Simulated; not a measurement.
Dynamic dipole polarisability and lines of the radon ion Rn6+, [Hg]. All-electron calculation, scalar-relativistic Kohn-Sham, LB94 model potential, spin-unpolarised, spherical densities, finite nucleus; Fermi nuclear charge, rms radius of each element as measured or else 0.836 A^(1/3) + 0.57 fm. Program: a radial shooting solver on a logarithmic mesh with Libxc functionals. Time-dependent linear response with the Hartree and adiabatic LDA kernel, continuum included through the Sternheimer equations, no spin-orbit coupling, so fine structure and intercombination lines are absent. Lines are the poles of the dipole polarisability below minus the highest occupied eigenvalue, found on a grid refined at the orbital gaps; the lowest seven at most are given, and weak or close lines can be missed. The first line takes the name of the lowest orbital gap if no other gap lies below it; otherwise a line is named after a gap within 0.6 % of it, if that gap stands alone.

photon energy (eV),alpha (bohr^3)
0,4.381
1.561,4.395
7.806,4.777
14.051,6.246
20.296,19.43
26.541,-3.658
32.785,0.1505
39.030,1.478
45.275,2.994
51.520,-9.946
57.765,0.9756
64.009,2.632
70.254,4.207

Lines (eV, oscillator strength): 22.000 (56.36 nm, 6s-6p), f = 1.70; 50.724 (24.44 nm, unassigned), f = 1.28; 69.027 (17.96 nm, unassigned), f = 0.154; 76.662 (16.17 nm, 6s-9p), f = 1.76; 78.076 (15.88 nm, unassigned), f = 4.48; 84.521 (14.67 nm, 5d-7p), f = 0.578. Higher lines, where found, are left out when the end of the mesh affects them. Those listed give 87 % of the static polarisability (sum of f/w^2). Orbital energy gaps for comparison: 6s-6p 19.544 eV; 5d-6p 49.327 eV; 6s-7p 54.239 eV; 5d-5f 68.584 eV; 6s-8p 69.157 eV. At laser wavelengths: 1550 nm 4.385, 1064 nm 4.389, 780 nm 4.395, 532 nm 4.412, 355 nm 4.452, 266 nm 4.511, 193 nm 4.638 bohr^3.

Timing: the calculation behind this took 15 s (wall time) on one thread (processor not recorded).
